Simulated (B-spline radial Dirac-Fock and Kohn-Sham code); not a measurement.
## Photoemission from Sg at 2530 eV, detector at θ = 30°, φ = 0°

System: atomic seaborgium in the configuration [Rn] 5f14 6d4 7s2 (predicted ground configuration). Calculated with a radial B-spline solver, using Dirac-Hartree-Slater photoionisation with a Latter tail; cross sections with all multipoles, angular parameters from the dipole term and its interference with E2. Thresholds are orbital energies of the model. For linearly polarised light dσ/dΩ = σ/(4π) [1 + β P₂(cos θ) + (δ + γ cos²θ) sin θ cos φ], with θ from the polarisation vector and φ the angle between the beam and the projection of the electron momentum on the plane normal to the polarisation. The dipole factor is 1 + βP₂ and the non-dipole term is the rest of the bracket. Open shells are filled statistically over j.

Input of the calculation (task.json; shells as n, l, electrons):

```json
{"items": [{
  "Z": 106,
  "q": 0,
  "cfg": [[1, 0, 2], [2, 0, 2], [2, 1, 6], [3, 0, 2], [3, 1, 6], [3, 2, 10], [4, 0, 2], [4, 1, 6], [4, 2, 10], [4, 3, 14], [5, 0, 2], [5, 1, 6], [5, 2, 10], [5, 3, 14], [6, 0, 2], [6, 1, 6], [6, 2, 4], [7, 0, 2]],
  "A": 269,
  "rrms": 5.9666,
  "do": "xps",
  "hv": [52.2, 59.3, 60, 79.4, 90.9, 168.0, 200, 217.0, 363.0, 371.0, 527.0, 539.0, 600, 800, 840.0, 893.0, 1460.0, 1770.0, 1950.0, 2530.0, 2770.0, 2984.4, 4000, 4150.0, 6000, 10300.0, 11000.0, 12700.0, 15000]
}]}
```

Launch: `python xray2_run.py task.json out`

| subshell | threshold (eV) | σ (kb) | β | γ | δ | dipole factor | non-dipole term | dσ/dΩ (kb/sr) |
| --- | --- | --- | --- | --- | --- | --- | --- | --- |
| 4s | 2413.6 | 13.4 | 0.78 | 1.02 | 0.028 | 1.487 | +0.397 | 2.01 |
| 4p1/2 | 2202.9 | 9.83 | 0.07 | 0.19 | 0.289 | 1.044 | +0.217 | 0.986 |
| 4p3/2 | 1664.2 | 65.4 | 0.77 | 0.43 | 0.069 | 1.480 | +0.197 | 8.73 |
| 4d3/2 | 1330.6 | 95.3 | 0.67 | 0.13 | 0.035 | 1.420 | +0.068 | 11.3 |
| 4d5/2 | 1238.3 | 141 | 1.07 | 0.08 | 0.019 | 1.670 | +0.041 | 19.2 |
| 4f5/2 | 797.8 | 150 | 0.98 | 0.06 | 0.068 | 1.612 | +0.055 | 19.9 |
| 4f7/2 | 771.0 | 187 | 1.00 | 0.07 | 0.070 | 1.623 | +0.063 | 25.1 |
| 5s | 590.8 | 5.54 | 1.18 | 0.92 | 0.003 | 1.736 | +0.345 | 0.917 |
| 5p1/2 | 499.1 | 4.82 | 1.27 | 0.95 | -0.031 | 1.792 | +0.340 | 0.817 |
| 5p3/2 | 351.3 | 20.4 | 1.23 | 0.32 | -0.007 | 1.768 | +0.117 | 3.05 |
| 5d3/2 | 216.3 | 22.9 | 1.08 | 0.02 | 0.000 | 1.677 | +0.006 | 3.07 |
| 5d5/2 | 194.6 | 32.7 | 1.37 | -0.03 | 0.003 | 1.856 | -0.008 | 4.81 |
| 5f5/2 | 39.44 | 19.4 | 1.13 | 0.17 | 0.067 | 1.709 | +0.096 | 2.79 |
| 5f7/2 | 35.47 | 23.8 | 1.13 | 0.19 | 0.068 | 1.708 | +0.105 | 3.44 |
| 6s | 96.06 | 1.33 | 1.24 | 0.84 | 0.001 | 1.774 | +0.314 | 0.221 |
| 6p1/2 | 65.76 | 1.04 | 1.38 | 0.82 | -0.037 | 1.864 | +0.289 | 0.177 |
| 6p3/2 | 39.22 | 3.46 | 1.29 | 0.28 | -0.011 | 1.807 | +0.098 | 0.524 |
| 6d3/2 | 7.11 | 0.736 | 1.14 | 0.00 | 0.000 | 1.711 | +0.001 | 0.100 |
| 6d5/2 | 5.48 | 0.915 | 1.40 | -0.03 | 0.003 | 1.878 | -0.010 | 0.136 |
| 7s | 8.62 | 0.142 | 1.25 | 0.82 | 0.000 | 1.781 | +0.309 | 0.0235 |
